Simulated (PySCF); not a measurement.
## Correlation energy of Zr⁻ (zirconium, charge -1)

[Kr] 4d3 5s2, high-spin 4F determinant. Computed with PySCF 2.14 in x2c-TZVPPall with one added diffuse shell each of s, p, d, f type (9s7p7d3f1g, 95 functions), with scalar relativity by spin-free X2C-1e. Frozen: [Kr]; 5 electrons correlated.

| level | correlation energy (mhartree) |
| --- | --- |
| CCSD | -73.19 |
| (T) | -6.17 |
| CCSD(T) | -79.36 |

Diagnostics: T1 = 0.14, D1 = 0.4123, largest double amplitude 0.110.

Q: Is a single reference adequate?

A: Not fully. T1 exceeds 0.03, a sign that the reference determinant is poor.
